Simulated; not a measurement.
Bh+, configuration [Rn] 5f14 6d4 7s2.

Method: scalar-relativistic Kohn-Sham, r2SCAN, spin-polarised, spherical densities, finite nucleus; open shells are filled with parallel spins first (spin-orbit coupling, left out, can overturn this in heavy ions); meta-GGA in the generalised Kohn-Sham scheme; Fermi nuclear charge, rms radius 5.97 fm (estimated from 0.836 A^(1/3) + 0.57 fm); hard spherical wall at 8 bohr; computed with a radial shooting solver on a logarithmic mesh with Libxc functionals.

Energy parts (hartree):
total: -41484.8061
kinetic: 52915.4205
electron-nucleus: -108743.5642
Hartree: 14968.1149
exchange-correlation: -624.7772

Orbitals (lengths in bohr, moments of r in powers of bohr; <r^-3> diverges for s and p1/2):
orbital,occ.,eigenvalue (hartree),<r^-3>,<r^2>
1s down,1,-6249.093,-,0.0001649
1s up,1,-6249.092,-,0.0001649
2s up,1,-1245.935,-,0.002411
2s down,1,-1245.929,-,0.002411
2p up,3,-965.5769,93310,0.002397
2p down,3,-965.5720,93310,0.002397
3s up,1,-330.3244,-,0.01558
3s down,1,-330.3240,-,0.01558
3p up,3,-254.7844,24110,0.01807
3p down,3,-254.7839,24110,0.01807
3d up,5,-204.1916,2256,0.01534
3d down,5,-204.1887,2256,0.01534
4s up,1,-92.26079,-,0.06988
4s down,1,-92.25752,-,0.06989
4p up,3,-67.71254,6859,0.08609
4p down,3,-67.71035,6859,0.08609
4d up,5,-48.34612,601.7,0.09296
4d down,5,-48.34292,601.7,0.09296
4f up,7,-29.70611,140.3,0.08551
4f down,7,-29.70275,140.3,0.08550
5s up,1,-22.92343,-,0.2775
5s down,1,-22.91262,-,0.2775
5p up,3,-14.93731,1854,0.3650
5p down,3,-14.92891,1852,0.3652
5d up,5,-8.04709,141.3,0.4781
5d down,5,-8.04060,141.2,0.4778
6s up,1,-4.00855,-,1.254
6s down,1,-3.97156,-,1.230
6p up,3,-2.03170,315.4,2.009
6p down,3,-1.94256,331.6,1.948
5f up,7,-1.71089,21.49,0.8188
5f down,7,-1.69300,21.72,0.8017
7s up,1,-0.59164,-,7.710
6d up,4,-0.52645,12.14,4.684
7s down,1,-0.50553,-,8.752
6d down,0,-0.40685,11.88,5.118
7p up,0,-0.25258,37.46,14.16
7p down,0,-0.21534,31.96,14.40
7d up,0,0.01645,2.295,24.78
6f up,0,0.09464,0.1746,23.40
7d down,0,0.09675,3.706,21.83
6f down,0,0.18695,0.2003,20.60

The highest occupied level is 7s down at -13.756 eV. The pressure on the wall is 0.0279 GPa.

Time and hardware: the calculation behind this took 0.31 s of wall time on one thread (processor not recorded).
